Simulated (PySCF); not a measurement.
PySCF input for Al(GeH3)(OH)2 (AlGeH5O2), SMILES [OH][Al]([GeH3])[OH], PBE/def2-TZVP. Coordinates come from a PBE0-D3(BJ)/def2-SVP optimisation. The structure was generated by enumeration; whether it is a known compound was not checked. The values are those of a single conformer.

```python
import numpy as np
from pyscf import gto, scf, dft, lo
from pyscf.data import radii
from pyscf.prop.polarizability import rks as pol

mol = gto.M(
    atom='''
    Al   -0.97472172    0.18119350    0.41218937
    Ge    1.24205581   -0.22816536   -0.53019749
    H     1.47007703   -1.72790193   -0.81100984
    H     1.45628226    0.52638756   -1.85654559
    H     2.35884929    0.21582239    0.43729392
    O    -1.37700176   -0.60767728    1.86465530
    H    -2.18568356   -0.56987840    2.37597818
    O    -2.02967882    1.23294157   -0.40938350
    H    -2.92048417    1.49923210   -0.18003328
    ''',
    basis='def2-TZVP',
    charge=0,
    spin=0,
    max_memory=1600,
    verbose=4,
)
mf = dft.RKS(mol, xc='pbe').density_fit(auxbasis='def2-universal-jkfit')
mf.grids.level = 3
mf.conv_tol = 1e-10
mf.max_cycle = 100
mf.kernel()
mf.analyze()

# [left out here: the lines that compute and print the populations, bond orders and multipoles]
```

Log of the run:

```
PySCF version 2.14.0

[INPUT] verbose = 4
[INPUT] num. atoms = 9
[INPUT] num. electrons = 66
[INPUT] charge = 0
[INPUT] spin (= nelec alpha-beta = 2S) = 0
[INPUT] symmetry False subgroup None
[INPUT] Mole.unit = angstrom
[INPUT] Symbol           X                Y                Z      unit          X                Y                Z       unit  Magmom
[INPUT]  1 Al    -0.974721720000   0.181193500000   0.412189370000 AA   -1.841957098465   0.342406090551   0.778925020757 Bohr   0.0
[INPUT]  2 Ge     1.242055810000  -0.228165360000  -0.530197490000 AA    2.347145312325  -0.431170041513  -1.001928048032 Bohr   0.0
[INPUT]  3 H      1.470077030000  -1.727901930000  -0.811009840000 AA    2.778042968714  -3.265261417807  -1.532586481927 Bohr   0.0
[INPUT]  4 H      1.456282260000   0.526387560000  -1.856545590000 AA    2.751974631463   0.994728323778  -3.508362702869 Bohr   0.0
[INPUT]  5 H      2.358849290000   0.215822390000   0.437293920000 AA    4.457579127225   0.407845208649   0.826365744737 Bohr   0.0
[INPUT]  6 O     -1.377001760000  -0.607677280000   1.864655300000 AA   -2.602156199444  -1.148343631321   3.523687833719 Bohr   0.0
[INPUT]  7 H     -2.185683560000  -0.569878400000   2.375978180000 AA   -4.130343323364  -1.076914100305   4.489948038143 Bohr   0.0
[INPUT]  8 O     -2.029678820000   1.232941570000  -0.409383500000 AA   -3.835537090630   2.329921894891  -0.773622694916 Bohr   0.0
[INPUT]  9 H     -2.920484170000   1.499232100000  -0.180033280000 AA   -5.518915232428   2.833138066157  -0.340213592507 Bohr   0.0

nuclear repulsion = 312.845198852862
number of shells = 71
number of NR pGTOs = 295
number of NR cGTOs = 177
basis = def2-TZVP
ecp = {}


[settings echo left out]
init E= -2471.91064199985
  HOMO = -0.291028082691042  LUMO = -0.0846905457526385  gap/eV = 5.61473
cycle= 1 E= -2472.1177351466  delta_E= -0.207  |g|= 1.54  |ddm|= 2.41
  HOMO = -0.0425972079288181  LUMO = -0.0114975862364833  gap/eV = 0.84626
[...]
MO #104 energy= 1.73053130111523   occ= 0
MO #105 energy= 1.75724379967984   occ= 0
MO #106 energy= 1.77237212184905   occ= 0
MO #107 energy= 1.77396578227181   occ= 0
MO #108 energy= 1.80203801177572   occ= 0
MO #109 energy= 1.84371557781825   occ= 0
MO #110 energy= 1.86480401597325   occ= 0
MO #111 energy= 1.88344668218657   occ= 0
MO #112 energy= 1.89752894487964   occ= 0
MO #113 energy= 1.91089810576436   occ= 0
MO #114 energy= 1.92302063083892   occ= 0
MO #115 energy= 2.00269361788765   occ= 0
MO #116 energy= 2.06609174310186   occ= 0
MO #117 energy= 2.09641570540222   occ= 0
MO #118 energy= 2.16468054940847   occ= 0
MO #119 energy= 2.18721907448792   occ= 0
MO #120 energy= 2.24363186096526   occ= 0
MO #121 energy= 2.26492803338112   occ= 0
MO #122 energy= 2.28637908696366   occ= 0
MO #123 energy= 2.37744941932928   occ= 0
MO #124 energy= 2.40404496757249   occ= 0
MO #125 energy= 2.44096853296673   occ= 0
MO #126 energy= 2.52154927488235   occ= 0
MO #127 energy= 2.54100294138228   occ= 0
MO #128 energy= 2.54590219174965   occ= 0
MO #129 energy= 2.58509008118119   occ= 0
MO #130 energy= 2.60621113291343   occ= 0
MO #131 energy= 2.61671441825584   occ= 0
MO #132 energy= 2.61832117465737   occ= 0
MO #133 energy= 2.64680427625731   occ= 0
MO #134 energy= 2.72125343681563   occ= 0
MO #135 energy= 2.75279607273905   occ= 0
MO #136 energy= 2.77710781615645   occ= 0
MO #137 energy= 2.84037875765168   occ= 0
MO #138 energy= 2.86474391997198   occ= 0
MO #139 energy= 3.06507800632023   occ= 0
MO #140 energy= 3.22000578377887   occ= 0
MO #141 energy= 3.30710522128543   occ= 0
MO #142 energy= 3.70871771295685   occ= 0
MO #143 energy= 3.73114559603296   occ= 0
MO #144 energy= 4.11890554309705   occ= 0
MO #145 energy= 4.2370196891693    occ= 0
MO #146 energy= 4.24026731038143   occ= 0
MO #147 energy= 4.99658437768539   occ= 0
MO #148 energy= 5.0073152172584    occ= 0
MO #149 energy= 5.01347500139353   occ= 0
MO #150 energy= 5.01600529437166   occ= 0
MO #151 energy= 5.05487451632465   occ= 0
MO #152 energy= 5.05829452611593   occ= 0
MO #153 energy= 5.06348680758235   occ= 0
MO #154 energy= 5.09087864922463   occ= 0
MO #155 energy= 5.29273638582428   occ= 0
MO #156 energy= 5.3308692617362    occ= 0
MO #157 energy= 5.34461379423114   occ= 0
MO #158 energy= 5.35581675212982   occ= 0
MO #159 energy= 5.39307938330269   occ= 0
MO #160 energy= 6.10905754637318   occ= 0
MO #161 energy= 6.13041625591644   occ= 0
MO #162 energy= 6.20269571675106   occ= 0
MO #163 energy= 6.22597125101747   occ= 0
MO #164 energy= 6.36613264757954   occ= 0
MO #165 energy= 6.39103557498841   occ= 0
MO #166 energy= 6.39493298488625   occ= 0
MO #167 energy= 6.43212571429893   occ= 0
MO #168 energy= 6.56017294262727   occ= 0
MO #169 energy= 6.62681015868885   occ= 0
MO #170 energy= 6.88707525023917   occ= 0
MO #171 energy= 6.98520572796953   occ= 0
MO #172 energy= 7.68882548979602   occ= 0
MO #173 energy= 9.02008303264721   occ= 0
MO #174 energy= 9.44460307860438   occ= 0
MO #175 energy= 9.60351592708198   occ= 0
MO #176 energy= 43.0286682522674   occ= 0
MO #177 energy= 43.0751702748353   occ= 0
 ** Mulliken pop on meta-lowdin orthogonal AOs  **
 ** Mulliken pop  **
pop of  0 Al 1s           1.99997
pop of  0 Al 2s           1.99936
pop of  0 Al 3s           0.76585
pop of  0 Al 4s           0.00499
pop of  0 Al 5s           0.00029
pop of  0 Al 2px          1.99973
pop of  0 Al 2py          1.99971
pop of  0 Al 2pz          1.99973
pop of  0 Al 3px          0.51208
pop of  0 Al 3py          0.33516
pop of  0 Al 3pz          0.37155
pop of  0 Al 4px          0.00840
pop of  0 Al 4py          0.00434
pop of  0 Al 4pz          0.00670
pop of  0 Al 5px          0.00092
pop of  0 Al 5py          0.00023
pop of  0 Al 5pz          0.00036
pop of  0 Al 6px          0.00023
pop of  0 Al 6py          0.00036
pop of  0 Al 6pz          0.00052
pop of  0 Al 3dxy         0.00435
pop of  0 Al 3dyz         0.00740
pop of  0 Al 3dz^2        0.01128
pop of  0 Al 3dxz         0.00894
pop of  0 Al 3dx2-y2      0.01041
pop of  0 Al 4dxy         0.00127
pop of  0 Al 4dyz         0.00072
pop of  0 Al 4dz^2        0.00117
pop of  0 Al 4dxz         0.00143
pop of  0 Al 4dx2-y2      0.00052
pop of  0 Al 4f-3         0.00048
pop of  0 Al 4f-2         0.00085
pop of  0 Al 4f-1         0.00052
pop of  0 Al 4f+0         0.00052
pop of  0 Al 4f+1         0.00052
pop of  0 Al 4f+2         0.00087
pop of  0 Al 4f+3         0.00067
pop of  1 Ge 1s           1.99998
pop of  1 Ge 2s           1.99965
pop of  1 Ge 3s           1.99892
pop of  1 Ge 4s           1.20650
pop of  1 Ge 5s           0.00236
pop of  1 Ge 6s           0.00119
pop of  1 Ge 2px          1.99995
pop of  1 Ge 2py          1.99995
pop of  1 Ge 2pz          1.99995
pop of  1 Ge 3px          1.99982
pop of  1 Ge 3py          1.99982
pop of  1 Ge 3pz          1.99982
pop of  1 Ge 4px          1.00758
pop of  1 Ge 4py          0.89773
pop of  1 Ge 4pz          0.91060
pop of  1 Ge 5px          0.00484
pop of  1 Ge 5py          0.00585
pop of  1 Ge 5pz          0.00577
pop of  1 Ge 6px          0.00021
pop of  1 Ge 6py          0.00012
pop of  1 Ge 6pz          0.00013
pop of  1 Ge 3dxy         1.99889
pop of  1 Ge 3dyz         1.99871
pop of  1 Ge 3dz^2        1.99875
pop of  1 Ge 3dxz         1.99864
pop of  1 Ge 3dx2-y2      1.99855
pop of  1 Ge 4dxy         0.00073
pop of  1 Ge 4dyz         0.00203
pop of  1 Ge 4dz^2        0.00177
pop of  1 Ge 4dxz         0.00208
pop of  1 Ge 4dx2-y2      0.00263
pop of  1 Ge 5dxy         0.00053
pop of  1 Ge 5dyz         0.00077
pop of  1 Ge 5dz^2        0.00083
pop of  1 Ge 5dxz         0.00118
pop of  1 Ge 5dx2-y2      0.00141
pop of  1 Ge 6dxy         0.00052
pop of  1 Ge 6dyz         0.00032
pop of  1 Ge 6dz^2        0.00046
pop of  1 Ge 6dxz         0.00060
pop of  1 Ge 6dx2-y2      0.00051
pop of  1 Ge 4f-3         0.00033
pop of  1 Ge 4f-2         0.00011
pop of  1 Ge 4f-1         0.00048
pop of  1 Ge 4f+0         0.00024
pop of  1 Ge 4f+1         0.00019
pop of  1 Ge 4f+2         0.00074
pop of  1 Ge 4f+3         0.00026
pop of  2 H 1s            1.01761
pop of  2 H 2s            0.00286
pop of  2 H 3s            0.00037
pop of  2 H 2px           0.00010
pop of  2 H 2py           0.00155
pop of  2 H 2pz           0.00010
pop of  3 H 1s            1.01926
pop of  3 H 2s            0.00291
pop of  3 H 3s            0.00038
pop of  3 H 2px           0.00009
pop of  3 H 2py           0.00044
pop of  3 H 2pz           0.00127
pop of  4 H 1s            1.01755
pop of  4 H 2s            0.00286
pop of  4 H 3s            0.00037
pop of  4 H 2px           0.00091
pop of  4 H 2py           0.00017
pop of  4 H 2pz           0.00066
pop of  5 O 1s            1.99993
pop of  5 O 2s            1.62678
pop of  5 O 3s            0.00269
pop of  5 O 4s            0.00073
pop of  5 O 5s            0.00010
pop of  5 O 2px           1.59248
pop of  5 O 2py           1.82873
pop of  5 O 2pz           1.67516
pop of  5 O 3px           0.00379
pop of  5 O 3py           0.00536
pop of  5 O 3pz           0.00490
pop of  5 O 4px           0.00022
pop of  5 O 4py           0.00041
pop of  5 O 4pz           0.00076
pop of  5 O 3dxy          0.00105
pop of  5 O 3dyz          0.00153
pop of  5 O 3dz^2         0.00126
pop of  5 O 3dxz          0.00196
pop of  5 O 3dx2-y2       0.00220
pop of  5 O 4dxy          0.00012
pop of  5 O 4dyz          0.00028
pop of  5 O 4dz^2         0.00025
pop of  5 O 4dxz          0.00014
pop of  5 O 4dx2-y2       0.00013
pop of  5 O 4f-3          0.00003
pop of  5 O 4f-2          0.00013
pop of  5 O 4f-1          0.00010
pop of  5 O 4f+0          0.00018
pop of  5 O 4f+1          0.00019
pop of  5 O 4f+2          0.00039
pop of  5 O 4f+3          0.00012
pop of  6 H 1s            0.64020
pop of  6 H 2s            0.00569
pop of  6 H 3s            0.00628
pop of  6 H 2px           0.00100
pop of  6 H 2py           0.00154
pop of  6 H 2pz           0.00111
pop of  7 O 1s            1.99993
pop of  7 O 2s            1.62732
pop of  7 O 3s            0.00267
pop of  7 O 4s            0.00073
pop of  7 O 5s            0.00010
pop of  7 O 2px           1.49293
pop of  7 O 2py           1.77828
pop of  7 O 2pz           1.82385
pop of  7 O 3px           0.00369
pop of  7 O 3py           0.00529
pop of  7 O 3pz           0.00505
pop of  7 O 4px           0.00038
pop of  7 O 4py           0.00049
pop of  7 O 4pz           0.00051
pop of  7 O 3dxy          0.00119
pop of  7 O 3dyz          0.00167
pop of  7 O 3dz^2         0.00153
pop of  7 O 3dxz          0.00206
pop of  7 O 3dx2-y2       0.00161
pop of  7 O 4dxy          0.00020
pop of  7 O 4dyz          0.00023
pop of  7 O 4dz^2         0.00015
pop of  7 O 4dxz          0.00023
pop of  7 O 4dx2-y2       0.00011
pop of  7 O 4f-3          0.00032
pop of  7 O 4f-2          0.00016
pop of  7 O 4f-1          0.00004
pop of  7 O 4f+0          0.00011
pop of  7 O 4f+1          0.00014
pop of  7 O 4f+2          0.00009
pop of  7 O 4f+3          0.00029
pop of  8 H 1s            0.64030
pop of  8 H 2s            0.00570
pop of  8 H 3s            0.00626
pop of  8 H 2px           0.00070
pop of  8 H 2py           0.00139
pop of  8 H 2pz           0.00157
 [note: PySCF takes these on meta-Lowdin orbitals]
 ** Mulliken atomic charges  **
charge of    0Al =      0.93765
charge of    1Ge =     -0.05296
charge of    2H =     -0.02260
charge of    3H =     -0.02435
charge of    4H =     -0.02253
charge of    5O =     -0.75212
charge of    6H =      0.34418
charge of    7O =     -0.75136
charge of    8H =      0.34408
Dipole moment(X, Y, Z, Debye): -2.29169,  0.42171,  0.97764
Mulliken charges [ 0.5143 -0.1325  0.0041  0.0076  0.0038 -0.4994  0.2991 -0.496   0.2991] spin [0. 0. 0. 0. 0. 0. 0. 0. 0.]
lowdin charges [-0.2255  0.2115 -0.0368 -0.0364 -0.0368 -0.1086  0.1703 -0.1082  0.1705] spin [0. 0. 0. 0. 0. 0. 0. 0. 0.]
meta_lowdin charges [ 0.9377 -0.053  -0.0226 -0.0244 -0.0225 -0.7521  0.3442 -0.7514  0.3441] spin [0. 0. 0. 0. 0. 0. 0. 0. 0.]
IAO charges [ 1.0341 -0.0176 -0.0465 -0.0485 -0.0464 -0.7985  0.3608 -0.798   0.3607] spin [0. 0. 0. 0. 0. 0. 0. 0. 0.]
bond order Al1-Ge2: Mayer 0.928, Wiberg (Lowdin) 1.164
bond order Ge2-H3: Mayer 0.928, Wiberg (Lowdin) 0.936
bond order Ge2-H4: Mayer 0.934, Wiberg (Lowdin) 0.939
bond order Ge2-H5: Mayer 0.928, Wiberg (Lowdin) 0.936
bond order Al1-O6: Mayer 1.239, Wiberg (Lowdin) 1.730
bond order Al1-H7: Mayer 0.031, Wiberg (Lowdin) 0.111
bond order O6-H7: Mayer 0.888, Wiberg (Lowdin) 1.027
bond order Al1-O8: Mayer 1.241, Wiberg (Lowdin) 1.731
bond order Al1-H9: Mayer 0.031, Wiberg (Lowdin) 0.111
bond order O8-H9: Mayer 0.889, Wiberg (Lowdin) 1.027
dipole / D [-2.2917  0.4217  0.9776] traceless quadrupole (Buckingham) / D A [[ 8.5091 -0.7902 -5.8819]
 [-0.7902 -4.2703  4.5932]
 [-5.8819  4.5932 -4.2388]]
ESP charges [ 0.8645 -0.0204 -0.032  -0.0306 -0.0318 -0.7937  0.4183 -0.793   0.4185]
Isotropic polarizability 68.2197955133
Polarizability anisotropy 15.9328141243
```

The calculation finished and met its thresholds.

Cost: roughly 60 core-seconds.
